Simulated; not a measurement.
Molecular dynamics of F3GeHO

input.yaml

```yaml
crystal:
  periodic: [false, false, false]
  atoms:
    - { symbol: Ge, position_ang: [-0.015232, -0.019759, 0.027042] }
    - { symbol: O, position_ang: [-0.027088, -0.074079, 1.733318] }
    - { symbol: H, position_ang: [-0.84768, -0.186168, 2.191233] }
    - { symbol: F, position_ang: [1.575479, 0.013597, -0.515647] }
    - { symbol: F, position_ang: [-0.806588, 1.341945, -0.580098] }
    - { symbol: F, position_ang: [-0.786791, -1.356936, -0.65695] }
basis:
  gaussian: { orbitals: def2-SVP }
hamiltonian:
  xc: hf
md:
  timestep: 0.5
  n_steps: 100
  ensemble: nve
  temperature: 2000.0
  initial_velocities: maxwell_boltzmann
  seed: 468113
```

Command:

```bash
$ dft run input.yaml --threads 1 --pin off --max-ram 2048MiB --backend cpu --events-out ev --progress --plain --runs-dir out
```

It starts from a relaxed structure.

Output, in part (one step line in 2, the closing report, with atoms numbered from 0):

```
md step     0: t =     0.00 fs  T =  2000.0 K  F+E_penalty+E_count = -66632.53532518 eV  E_kin = 1.034080 eV  conserved = -66631.50124519 eV  (33 SCF iters)
md step     2: t =     1.00 fs  T =  1920.7 K  F+E_penalty+E_count = -66632.49272155 eV  E_kin = 0.993054 eV  conserved = -66631.49966717 eV  (33 SCF iters)
md step     4: t =     2.00 fs  T =  1832.5 K  F+E_penalty+E_count = -66632.44607744 eV  E_kin = 0.947475 eV  conserved = -66631.49860247 eV  (34 SCF iters)
md step     6: t =     3.00 fs  T =  1825.0 K  F+E_penalty+E_count = -66632.44432171 eV  E_kin = 0.943619 eV  conserved = -66631.50070232 eV  (33 SCF iters)
md step     8: t =     4.00 fs  T =  1718.1 K  F+E_penalty+E_count = -66632.38892022 eV  E_kin = 0.888349 eV  conserved = -66631.50057126 eV  (34 SCF iters)
md step    10: t =     5.00 fs  T =  1511.1 K  F+E_penalty+E_count = -66632.28028835 eV  E_kin = 0.781308 eV  conserved = -66631.49898004 eV  (34 SCF iters)
md step    12: t =     6.00 fs  T =  1367.3 K  F+E_penalty+E_count = -66632.20558225 eV  E_kin = 0.706952 eV  conserved = -66631.49862984 eV  (34 SCF iters)
md step    14: t =     7.00 fs  T =  1325.3 K  F+E_penalty+E_count = -66632.18518722 eV  E_kin = 0.685221 eV  conserved = -66631.49996610 eV  (35 SCF iters)
md step    16: t =     8.00 fs  T =  1243.3 K  F+E_penalty+E_count = -66632.14385140 eV  E_kin = 0.642829 eV  conserved = -66631.50102241 eV  (36 SCF iters)
md step    18: t =     9.00 fs  T =  1039.0 K  F+E_penalty+E_count = -66632.03617865 eV  E_kin = 0.537212 eV  conserved = -66631.49896684 eV  (35 SCF iters)
md step    20: t =    10.00 fs  T =   913.8 K  F+E_penalty+E_count = -66631.97084060 eV  E_kin = 0.472490 eV  conserved = -66631.49835044 eV  (36 SCF iters)
md step    22: t =    11.00 fs  T =   921.2 K  F+E_penalty+E_count = -66631.97700567 eV  E_kin = 0.476292 eV  conserved = -66631.50071338 eV  (35 SCF iters)
md step    24: t =    12.00 fs  T =   844.8 K  F+E_penalty+E_count = -66631.93699053 eV  E_kin = 0.436780 eV  conserved = -66631.50021095 eV  (36 SCF iters)
md step    26: t =    13.00 fs  T =   707.3 K  F+E_penalty+E_count = -66631.86431393 eV  E_kin = 0.365689 eV  conserved = -66631.49862464 eV  (35 SCF iters)
md step    28: t =    14.00 fs  T =   670.3 K  F+E_penalty+E_count = -66631.84514771 eV  E_kin = 0.346593 eV  conserved = -66631.49855504 eV  (37 SCF iters)
md step    30: t =    15.00 fs  T =   742.0 K  F+E_penalty+E_count = -66631.88369528 eV  E_kin = 0.383642 eV  conserved = -66631.50005329 eV  (36 SCF iters)
md step    32: t =    16.00 fs  T =   767.7 K  F+E_penalty+E_count = -66631.89762227 eV  E_kin = 0.396923 eV  conserved = -66631.50069898 eV  (35 SCF iters)
md step    34: t =    17.00 fs  T =   705.1 K  F+E_penalty+E_count = -66631.86305196 eV  E_kin = 0.364548 eV  conserved = -66631.49850437 eV  (35 SCF iters)
md step    36: t =    18.00 fs  T =   752.7 K  F+E_penalty+E_count = -66631.88807656 eV  E_kin = 0.389190 eV  conserved = -66631.49888660 eV  (36 SCF iters)
md step    38: t =    19.00 fs  T =   875.9 K  F+E_penalty+E_count = -66631.95396178 eV  E_kin = 0.452899 eV  conserved = -66631.50106245 eV  (35 SCF iters)
md step    40: t =    20.00 fs  T =   870.8 K  F+E_penalty+E_count = -66631.95043797 eV  E_kin = 0.450220 eV  conserved = -66631.50021750 eV  (35 SCF iters)
md step    42: t =    21.00 fs  T =   804.1 K  F+E_penalty+E_count = -66631.91459258 eV  E_kin = 0.415759 eV  conserved = -66631.49883318 eV  (35 SCF iters)
md step    44: t =    22.00 fs  T =   825.8 K  F+E_penalty+E_count = -66631.92592836 eV  E_kin = 0.426960 eV  conserved = -66631.49896811 eV  (34 SCF iters)
md step    46: t =    23.00 fs  T =   921.7 K  F+E_penalty+E_count = -66631.97700632 eV  E_kin = 0.476571 eV  conserved = -66631.50043533 eV  (34 SCF iters)
md step    48: t =    24.00 fs  T =   933.8 K  F+E_penalty+E_count = -66631.98386353 eV  E_kin = 0.482827 eV  conserved = -66631.50103625 eV  (34 SCF iters)
md step    50: t =    25.00 fs  T =   809.5 K  F+E_penalty+E_count = -66631.91764134 eV  E_kin = 0.418528 eV  conserved = -66631.49911340 eV  (34 SCF iters)
md step    52: t =    26.00 fs  T =   718.9 K  F+E_penalty+E_count = -66631.87083554 eV  E_kin = 0.371713 eV  conserved = -66631.49912230 eV  (55 SCF iters)
md step    54: t =    27.00 fs  T =   667.0 K  F+E_penalty+E_count = -66631.84560721 eV  E_kin = 0.344847 eV  conserved = -66631.50076068 eV  (33 SCF iters)
md step    56: t =    28.00 fs  T =   509.8 K  F+E_penalty+E_count = -66631.76358119 eV  E_kin = 0.263577 eV  conserved = -66631.50000454 eV  (33 SCF iters)
md step    58: t =    29.00 fs  T =   313.2 K  F+E_penalty+E_count = -66631.66061455 eV  E_kin = 0.161951 eV  conserved = -66631.49866359 eV  (35 SCF iters)
md step    60: t =    30.00 fs  T =   221.7 K  F+E_penalty+E_count = -66631.61322596 eV  E_kin = 0.114653 eV  conserved = -66631.49857309 eV  (34 SCF iters)
md step    62: t =    31.00 fs  T =   246.5 K  F+E_penalty+E_count = -66631.62721000 eV  E_kin = 0.127457 eV  conserved = -66631.49975254 eV  (33 SCF iters)
md step    64: t =    32.00 fs  T =   264.2 K  F+E_penalty+E_count = -66631.63700424 eV  E_kin = 0.136596 eV  conserved = -66631.50040867 eV  (33 SCF iters)
md step    66: t =    33.00 fs  T =   229.5 K  F+E_penalty+E_count = -66631.61721252 eV  E_kin = 0.118637 eV  conserved = -66631.49857512 eV  (33 SCF iters)
md step    68: t =    34.00 fs  T =   317.5 K  F+E_penalty+E_count = -66631.66255044 eV  E_kin = 0.164134 eV  conserved = -66631.49841604 eV  (34 SCF iters)
md step    70: t =    35.00 fs  T =   534.9 K  F+E_penalty+E_count = -66631.77734664 eV  E_kin = 0.276562 eV  conserved = -66631.50078418 eV  (33 SCF iters)
md step    72: t =    36.00 fs  T =   661.2 K  F+E_penalty+E_count = -66631.84240914 eV  E_kin = 0.341852 eV  conserved = -66631.50055759 eV  (33 SCF iters)
md step    74: t =    37.00 fs  T =   701.4 K  F+E_penalty+E_count = -66631.86175724 eV  E_kin = 0.362666 eV  conserved = -66631.49909155 eV  (33 SCF iters)
md step    76: t =    38.00 fs  T =   810.8 K  F+E_penalty+E_count = -66631.91795111 eV  E_kin = 0.419209 eV  conserved = -66631.49874210 eV  (33 SCF iters)
md step    78: t =    39.00 fs  T =  1028.7 K  F+E_penalty+E_count = -66632.03178703 eV  E_kin = 0.531877 eV  conserved = -66631.49991012 eV  (33 SCF iters)
md step    80: t =    40.00 fs  T =  1222.2 K  F+E_penalty+E_count = -66632.13309971 eV  E_kin = 0.631932 eV  conserved = -66631.50116748 eV  (33 SCF iters)
md step    82: t =    41.00 fs  T =  1266.2 K  F+E_penalty+E_count = -66632.15444389 eV  E_kin = 0.654678 eV  conserved = -66631.49976612 eV  (33 SCF iters)
md step    84: t =    42.00 fs  T =  1288.8 K  F+E_penalty+E_count = -66632.16485797 eV  E_kin = 0.666382 eV  conserved = -66631.49847573 eV  (33 SCF iters)
md step    86: t =    43.00 fs  T =  1395.0 K  F+E_penalty+E_count = -66632.22179740 eV  E_kin = 0.721280 eV  conserved = -66631.50051733 eV  (53 SCF iters)
md step    88: t =    44.00 fs  T =  1415.3 K  F+E_penalty+E_count = -66632.23241600 eV  E_kin = 0.731769 eV  conserved = -66631.50064680 eV  (33 SCF iters)
md step    90: t =    45.00 fs  T =  1331.0 K  F+E_penalty+E_count = -66632.18731119 eV  E_kin = 0.688200 eV  conserved = -66631.49911165 eV  (34 SCF iters)
md step    92: t =    46.00 fs  T =  1302.0 K  F+E_penalty+E_count = -66632.17182400 eV  E_kin = 0.673211 eV  conserved = -66631.49861265 eV  (33 SCF iters)
md step    94: t =    47.00 fs  T =  1384.4 K  F+E_penalty+E_count = -66632.21555862 eV  E_kin = 0.715807 eV  conserved = -66631.49975114 eV  (35 SCF iters)
md step    96: t =    48.00 fs  T =  1452.0 K  F+E_penalty+E_count = -66632.25174935 eV  E_kin = 0.750754 eV  conserved = -66631.50099499 eV  (35 SCF iters)
md step    98: t =    49.00 fs  T =  1389.5 K  F+E_penalty+E_count = -66632.21786252 eV  E_kin = 0.718430 eV  conserved = -66631.49943296 eV  (35 SCF iters)
md step   100: t =    50.00 fs  T =  1348.6 K  F+E_penalty+E_count = -66632.19546453 eV  E_kin = 0.697259 eV  conserved = -66631.49820531 eV  (57 SCF iters)
Total energy: -66632.19546453 eV, -2448.6880183971 hartree
Atom 0 at    -0.016418     0.021072     0.037057 Å, force     0.199361    -0.848442    -1.117762 eV/Å
Atom 1 at    -0.052065    -0.193501     1.737032 Å, force     0.414301     3.584586    -1.677349 eV/Å
Atom 2 at    -0.161255    -0.969557     2.191249 Å, force    -0.414060    -2.577526     1.026137 eV/Å
Atom 3 at     1.633929    -0.018106    -0.519164 Å, force    -1.899034     0.313689     0.501300 eV/Å
Atom 4 at    -0.841380     1.368062    -0.684509 Å, force     1.145282    -1.330620     1.178773 eV/Å
Atom 5 at    -0.821301    -1.365311    -0.590437 Å, force     0.554150     0.858313     0.088902 eV/Å
Dipole moment:    -0.042650    -0.157318     0.463717 e Å
```

The run went to its last step. The conserved energy stayed within 0.56 meV per atom of its start (net change 0.51 meV per atom), so the integration is sound. A run of 0.05 ps of so small a system gives no equilibrium averages.

The same pairs are bonded in the first frame and the last. Pairs count as bonded within 1.25 times the sum of covalent radii (0.12 Å more for H–H).

Last frame:

```xyz
6
Properties=species:S:1:pos:R:3
Ge -0.016 0.021 0.037
O -0.052 -0.194 1.737
H -0.161 -0.970 2.191
F 1.634 -0.018 -0.519
F -0.841 1.368 -0.684
F -0.821 -1.365 -0.590
```

Time of the run: 3.2 min on 1 thread of Arm Neoverse V1 (shared host), peak memory 0.18 GiB.
